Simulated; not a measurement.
Results of a calculation; reference values are marked as such.
Question: Sg+, configuration [Rn] 5f14 6d3 7s2 (the NIST ground configuration). Code: a radial shooting solver on a logarithmic mesh with Libxc functionals. Model: scalar-relativistic Kohn-Sham, exchange-only PBE, spin-polarised, spherical densities, finite nucleus; open shells are filled with parallel spins first (spin-orbit coupling, left out, can overturn this in heavy ions); Fermi nuclear charge, rms radius 5.97 fm (estimated from 0.836 A^(1/3) + 0.57 fm). Some entries of the table are withheld. Estimate them.

orbital,occ.,eigenvalue (hartree),r(max) (bohr)
1s down,1,-6089.744,0.006076
1s up,1,-6089.743,0.006076
2s up,1,-1207.336,0.03813
2s down,1,-1207.334,0.03813
2p up,3,-941.1875,0.03432
2p down,3,-941.1854,0.03432
3s up,1,-318.4726,0.1094
3s down,1,-318.4721,0.1094
3p up,3,-246.8045,0.1161
3p down,3,-246.8040,0.1161
3d up,5,-197.9973,0.09577
3d down,5,-197.9959,0.09577
4s up,1,-88.04682,0.2424
4s down,1,-88.04510,0.2424
4p up,3,-64.79236,0.2667
4p down,3,-64.79080,0.2667
4d up,5,-46.19375,0.2692
4d down,5,-46.19186,0.2692
4f up,7,-28.13411,0.2283
4f down,7,-28.13239,0.2283
5s up,1,-21.55914,0.4875
5s down,1,-21.55485,0.4875
5p up,3,-13.95830,0.5516
5p down,3,-13.95479,0.5516
5d up,5,-7.38913,0.6103
5d down,5,-7.38567,0.6104
6s up,1,-3.62956,0.9988
6s down,1,-3.60300,0.9967
6p up,3,-1.79430,1.221
6p down,3,-1.73954,1.213
5f up,7,-1.38495,0.7036
5f down,7,-1.37181,0.7031
7s up,1,(1),2.437
7s down,1,(2),2.480
6d up,3,-0.43111,1.716
6d down,0,-0.35418,1.700
7p up,0,-0.24782,3.451
7p down,0,-0.21508,3.677

Answer: 
(1) 7s up eigenvalue (hartree): -0.51851
(2) 7s down eigenvalue (hartree): -0.45138

Time and hardware: the calculation behind this took 0.41 s (wall time) on one thread (processor not recorded).
